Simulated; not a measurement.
Ge14+, configuration [Ar].

Method: scalar-relativistic Kohn-Sham, PBE, spin-polarised, spherical densities, finite nucleus; Fermi nuclear charge, rms radius 4.0742 fm; computed with a radial shooting solver on a logarithmic mesh with Libxc functionals.

Energy parts (eV):
part                       energy
total                  -54627.811
kinetic                 55684.679
electron-nucleus      -122956.492
Hartree                 14401.630
exchange-correlation    -1757.627

Orbitals (lengths in bohr, moments of r in powers of bohr; r(max) is where P^2 peaks):
orbital  occ.  eigenvalue (eV)   r(max)     <r^2>
1s          2        -11424.92  0.03073  0.002975
2s          2        -1841.991   0.1758   0.05142
2p          6        -1669.834   0.1412   0.04083
3s          2        -565.0852   0.5093    0.3496
3p          6        -510.6933   0.4992    0.3489
3d          0        -428.3780   0.4221    0.3059
4s          0        -260.4901    1.111     1.437
4p          0        -240.3495    1.138     1.517
4f          0        -186.3535   0.9795     1.387

The highest occupied level is 3p at -510.69 eV. The electron density at the nucleus is 3.221e+04 e/bohr^3 (large components only).

The run behind this took 2.7 s on one thread (processor not recorded).
